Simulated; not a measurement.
**Molecular dynamics of Ta4S8N**

Input file:

```yaml
crystal:
  lattice:
    - [6.68, 0.0, 0.0]
    - [-3.34, 5.78505, 0.0]
    - [0.0, 0.0, 15.15]
  atoms:
    - { symbol: Ta, position: [-0.00619934, 0.00367093, 0.17316683] }
    - { symbol: S, position: [0.34360769, 0.16465614, 0.28059364] }
    - { symbol: S, position: [0.3281436, 0.16341283, 0.06911706] }
    - { symbol: Ta, position: [-0.00593784, 0.48931892, 0.17059088] }
    - { symbol: S, position: [0.31824655, 0.67902042, 0.27355808] }
    - { symbol: S, position: [0.32975491, 0.66787018, 0.06762989] }
    - { symbol: Ta, position: [0.50806836, 0.00334617, 0.17056203] }
    - { symbol: S, position: [0.83259032, 0.16473414, 0.27695656] }
    - { symbol: S, position: [0.83483855, 0.16272088, 0.06565414] }
    - { symbol: Ta, position: [0.49698982, 0.50009957, 0.16832444] }
    - { symbol: S, position: [0.8326043, 0.65376911, 0.28041652] }
    - { symbol: S, position: [0.83380962, 0.66944496, 0.06916308] }
    - { symbol: "N", position: [0.51451788, 0.48216186, 0.30654414] }
basis:
  ecutwfc: 420.0
kpoints:
  mp_grid: { grid: [2, 2, 1] }
hamiltonian:
  xc: pbe
scf:
  occupations: { method: fermi_dirac, width: 0.15 }
  lower_state_search: "off"
md:
  timestep: 1
  n_steps: 160
  ensemble: nvt_langevin
  temperature: 500.0
  initial_velocities: maxwell_boltzmann
  seed: 544959
  friction: 0.01
```

Run as:

```bash
$ dft run input.yaml --threads 1 --pin off --max-ram 3072MiB --backend cpu --events-out ev --progress --plain --runs-dir out
```

It starts from a relaxed structure.

Output, in part (step lines):

```
md step     0: t =     0.00 fs  T =   461.5 K  F+E_penalty+E_count = -47339.64098827 eV  E_kin = 0.775560 eV  (10 SCF iters)
md step     1: t =     1.00 fs  T =   465.0 K  F+E_penalty+E_count = -47339.63893699 eV  E_kin = 0.781440 eV  (7 SCF iters)
md step     2: t =     2.00 fs  T =   493.8 K  F+E_penalty+E_count = -47339.63253033 eV  E_kin = 0.829806 eV  (7 SCF iters)
md step     3: t =     3.00 fs  T =   516.2 K  F+E_penalty+E_count = -47339.62156873 eV  E_kin = 0.867467 eV  (7 SCF iters)
md step     4: t =     4.00 fs  T =   501.3 K  F+E_penalty+E_count = -47339.60634530 eV  E_kin = 0.842291 eV  (7 SCF iters)
md step     5: t =     5.00 fs  T =   479.2 K  F+E_penalty+E_count = -47339.58743854 eV  E_kin = 0.805202 eV  (4 SCF iters)
md step     6: t =     6.00 fs  T =   456.3 K  F+E_penalty+E_count = -47339.56555530 eV  E_kin = 0.766703 eV  (4 SCF iters)
md step     7: t =     7.00 fs  T =   431.0 K  F+E_penalty+E_count = -47339.54131979 eV  E_kin = 0.724257 eV  (4 SCF iters)
[... lines left out ...]
md step   158: t =   158.00 fs  T =   422.6 K  F+E_penalty+E_count = -47338.85894279 eV  E_kin = 0.710207 eV  (5 SCF iters)
md step   159: t =   159.00 fs  T =   434.9 K  F+E_penalty+E_count = -47338.85448487 eV  E_kin = 0.730777 eV  (5 SCF iters)
md step   160: t =   160.00 fs  T =   433.2 K  F+E_penalty+E_count = -47338.85155646 eV  E_kin = 0.727951 eV  (7 SCF iters)
```

The steps, from the saved trajectory:

| time (fs) | T (K) | potential energy less start (eV) |
| --- | --- | --- |
| 0.0 | 462 | 0.000 |
| 5.0 | 479 | 0.054 |
| 10.0 | 380 | 0.182 |
| 15.0 | 277 | 0.322 |
| 20.0 | 210 | 0.437 |
| 25.0 | 217 | 0.515 |
| 30.0 | 278 | 0.529 |
| 35.0 | 301 | 0.521 |
| 40.0 | 358 | 0.535 |
| 45.0 | 327 | 0.587 |
| 50.0 | 282 | 0.628 |
| 55.0 | 351 | 0.622 |
| 60.0 | 353 | 0.591 |
| 65.0 | 410 | 0.584 |
| 70.0 | 491 | 0.604 |
| 75.0 | 459 | 0.639 |
| 80.0 | 482 | 0.678 |
| 85.0 | 471 | 0.688 |
| 90.0 | 535 | 0.689 |
| 95.0 | 549 | 0.715 |
| 100.0 | 526 | 0.760 |
| 105.0 | 434 | 0.824 |
| 110.0 | 361 | 0.893 |
| 115.0 | 402 | 0.888 |
| 120.0 | 510 | 0.818 |
| 125.0 | 527 | 0.736 |
| 130.0 | 577 | 0.678 |
| 135.0 | 597 | 0.656 |
| 140.0 | 549 | 0.651 |
| 145.0 | 468 | 0.654 |
| 150.0 | 497 | 0.689 |
| 155.0 | 411 | 0.752 |
| 160.0 | 433 | 0.789 |

All steps were run. A run of 0.16 ps of so small a system gives no equilibrium averages. Limits of this set-up: coarse k mesh, slab without dipole correction, odd electron count without spin.

Mean squared displacements from the first frame to the last, about the centre of mass: Ta 0.01 Å², S 0.02 Å², N 0.04 Å².

Last frame:

```xyz
13
Lattice="6.6800 0.0000 0.0000 -3.3400 5.7851 0.0000 0.0000 0.0000 15.1500" Properties=species:S:1:pos:R:3
Ta 0.039 0.059 2.647
S 1.730 1.101 4.279
S 1.590 0.957 1.116
Ta -1.568 2.843 2.804
S -0.046 3.980 4.254
S -0.065 3.906 1.063
Ta 3.457 0.126 2.655
S 5.181 0.890 4.330
S 5.139 1.144 1.155
Ta 1.682 2.856 2.591
S 3.429 3.985 4.415
S 3.417 3.830 1.081
N 1.764 2.981 4.685
```

Run time: 19 min on 1 thread of Arm Neoverse V1 (shared host), peak memory 0.83 GiB.
